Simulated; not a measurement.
Relaxation of a periodic cell of 33 atoms, LiB₁₆N₁₆ (surface hBN monolayer, adsorbate Li), to a largest force component of 0.03 eV/Å in at most 60 steps.

The calculation used DFT PBE, scalar-relativistic, plane waves, PAW. Settings: cutoff 420 eV, k mesh 1x1x1, gaussian smearing 0.02 eV, spin collinear.

```xyz
33
Lattice="10.0400 0.0000 0.0000 -5.0200 8.6949 0.0000 0.0000 0.0000 12.0000" Properties=species:S:1:pos:R:3
B 0.000 0.000 1.000
N 1.255 0.725 1.000
B -1.255 2.174 1.000
N 0.000 2.898 1.000
B -2.510 4.347 1.000
N -1.255 5.072 1.000
B -3.765 6.521 1.000
N -2.510 7.246 1.000
B 2.510 0.000 1.000
N 3.765 0.725 1.000
B 1.255 2.174 1.000
N 2.510 2.898 1.000
B 0.000 4.347 1.000
N 1.255 5.072 1.000
B -1.255 6.521 1.000
N 0.000 7.246 1.000
B 5.020 0.000 1.000
N 6.275 0.725 1.000
B 3.765 2.174 1.000
N 5.020 2.898 1.000
B 2.510 4.347 1.000
N 3.765 5.072 1.000
B 1.255 6.521 1.000
N 2.510 7.246 1.000
B 7.530 0.000 1.000
N 8.785 0.725 1.000
B 6.275 2.174 1.000
N 7.530 2.898 1.000
B 5.020 4.347 1.000
N 6.275 5.072 1.000
B 3.765 6.521 1.000
N 5.020 7.246 1.000
Li 8.367 3.381 2.790
```

**Question.** Where does it end, and by what steps?

**Answer.** The run converged. The force dipped under the threshold on the way, but the program's further checks kept it going. Limits of this set-up: coarse k mesh, slab without dipole correction. After 14 steps the energy has fallen by 0.365 eV; Li33 moved furthest, 1.17 Å. Parted: B3–Li33 (2.20 → 2.89 Å), B5–Li33 (2.20 → 2.89 Å).

```json
{"step": "0", "energy less start (eV)": "0.0000", "largest force component (eV/Å)": "1.257", "accepted": "yes"}
{"step": "1", "energy less start (eV)": "-0.1939", "largest force component (eV/Å)": "0.656", "accepted": "yes"}
{"step": "2", "energy less start (eV)": "-0.2701", "largest force component (eV/Å)": "0.299", "accepted": "yes"}
{"step": "3", "energy less start (eV)": "-0.3084", "largest force component (eV/Å)": "0.171", "accepted": "yes"}
{"step": "4", "energy less start (eV)": "-0.3274", "largest force component (eV/Å)": "0.083", "accepted": "yes"}
{"step": "5", "energy less start (eV)": "-0.3384", "largest force component (eV/Å)": "0.039", "accepted": "yes"}
{"step": "6", "energy less start (eV)": "-0.3458", "largest force component (eV/Å)": "0.030", "accepted": "yes"}
{"step": "7", "energy less start (eV)": "-0.3515", "largest force component (eV/Å)": "0.035", "accepted": "yes"}
{"step": "8", "energy less start (eV)": "-0.3559", "largest force component (eV/Å)": "0.039", "accepted": "yes"}
{"step": "9", "energy less start (eV)": "-0.3594", "largest force component (eV/Å)": "0.045", "accepted": "yes"}
{"step": "10", "energy less start (eV)": "-0.3618", "largest force component (eV/Å)": "0.057", "accepted": "yes"}
{"step": "11", "energy less start (eV)": "-0.3637", "largest force component (eV/Å)": "0.062", "accepted": "yes"}
{"step": "12", "energy less start (eV)": "-0.3647", "largest force component (eV/Å)": "0.017", "accepted": "yes"}
{"step": "13", "energy less start (eV)": "-0.3647", "largest force component (eV/Å)": "0.017", "accepted": "yes"}
{"step": "14", "energy less start (eV)": "-0.3649", "largest force component (eV/Å)": "0.011", "accepted": "yes"}
```

```xyz
33
Lattice="10.0400 0.0000 0.0000 -5.0200 8.6949 0.0000 0.0000 0.0000 12.0000" Properties=species:S:1:pos:R:3
B 0.028 0.013 0.968
N 1.280 0.739 0.964
B -1.221 2.183 1.007
N 0.025 2.913 0.979
B -2.485 4.373 1.007
N -1.230 5.087 0.979
B -3.740 6.539 0.968
N -2.485 7.260 0.964
B 2.535 0.014 0.965
N 3.790 0.739 0.964
B 1.283 2.187 0.968
N 2.535 2.913 0.965
B 0.027 4.363 0.977
N 1.280 5.086 0.967
B -1.230 6.539 0.968
N 0.025 7.260 0.965
B 5.042 0.013 0.968
N 6.300 0.739 0.979
B 3.787 2.187 0.968
N 5.045 2.913 0.979
B 2.535 4.362 0.968
N 3.790 5.086 0.967
B 1.280 6.536 0.968
N 2.535 7.260 0.967
B 7.555 0.012 0.978
N 8.810 0.739 0.979
B 6.291 2.183 1.006
N 7.555 2.913 1.095
B 5.043 4.363 0.978
N 6.300 5.087 0.979
B 3.790 6.536 0.968
N 5.045 7.260 0.965
Li 7.566 2.919 3.502
```

Run time: 2.7 min on 2 threads of Intel(R) Xeon(R) Platinum 8375C CPU @ 2.90GHz (Ice Lake), on a shared host, peak memory 1.2 GiB.
